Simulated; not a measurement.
Pu36+, 58 electrons, occupied as [Kr] 4d10 4f12 (the NIST ground configuration).

Method: scalar-relativistic Kohn-Sham, LDA (Slater exchange, VWN5 correlation), spin-polarised, spherical densities, finite nucleus; open shells are filled with parallel spins first (spin-orbit coupling, left out, can overturn this in heavy ions); Fermi nuclear charge, rms radius 5.8948 fm; computed with a radial shooting solver on a logarithmic mesh with Libxc functionals.

Energy parts (eV):
total: -785622.64
kinetic: 933508.22
electron-nucleus: -1924251.56
Hartree: 216756.44
exchange-correlation: -11635.73

Orbitals (lengths in bohr, moments of r in powers of bohr; r(max) is where P^2 peaks):
1s up: occ. 1; eigenvalue (eV) -123323.5; r(max) 0.007824; <1/r> 127.3; <r> 0.01323
1s down: occ. 1; eigenvalue (eV) -123323.5; r(max) 0.007824; <1/r> 127.3; <r> 0.01323
2s up: occ. 1; eigenvalue (eV) -24240.40; r(max) 0.04675; <1/r> 30.05; <r> 0.05551
2s down: occ. 1; eigenvalue (eV) -24240.23; r(max) 0.04675; <1/r> 30.05; <r> 0.05551
2p up: occ. 3; eigenvalue (eV) -20223.85; r(max) 0.04015; <1/r> 24.83; <r> 0.05198
2p down: occ. 3; eigenvalue (eV) -20223.70; r(max) 0.04015; <1/r> 24.83; <r> 0.05198
3s up: occ. 1; eigenvalue (eV) -7045.330; r(max) 0.1324; <1/r> 11.08; <r> 0.1430
3s down: occ. 1; eigenvalue (eV) -7042.625; r(max) 0.1323; <1/r> 11.09; <r> 0.1430
3p up: occ. 3; eigenvalue (eV) -5933.926; r(max) 0.1355; <1/r> 9.622; <r> 0.1475
3p down: occ. 3; eigenvalue (eV) -5931.074; r(max) 0.1355; <1/r> 9.625; <r> 0.1475
3d up: occ. 5; eigenvalue (eV) -5000.959; r(max) 0.1107; <1/r> 8.908; <r> 0.1342
3d down: occ. 5; eigenvalue (eV) -4998.683; r(max) 0.1107; <1/r> 8.911; <r> 0.1341
4s up: occ. 1; eigenvalue (eV) -2645.053; r(max) 0.2919; <1/r> 4.935; <r> 0.3044
4s down: occ. 1; eigenvalue (eV) -2641.214; r(max) 0.2920; <1/r> 4.933; <r> 0.3045
4p up: occ. 3; eigenvalue (eV) -2272.898; r(max) 0.3117; <1/r> 4.351; <r> 0.3261
4p down: occ. 3; eigenvalue (eV) -2269.320; r(max) 0.3118; <1/r> 4.348; <r> 0.3262
4d up: occ. 5; eigenvalue (eV) -1913.193; r(max) 0.3122; <1/r> 3.971; <r> 0.3332
4d down: occ. 5; eigenvalue (eV) -1909.681; r(max) 0.3123; <1/r> 3.968; <r> 0.3334
4f up: occ. 7; eigenvalue (eV) -1544.593; r(max) 0.2653; <1/r> 3.675; <r> 0.3180
4f down: occ. 5; eigenvalue (eV) -1540.614; r(max) 0.2654; <1/r> 3.673; <r> 0.3183

The highest occupied level is 4f down at -1540.6 eV. The density falls to 0.001 e/bohr^3 at r = 1.04 bohr.

The calculation behind this took 0.21 s (wall time) on one thread (processor not recorded).
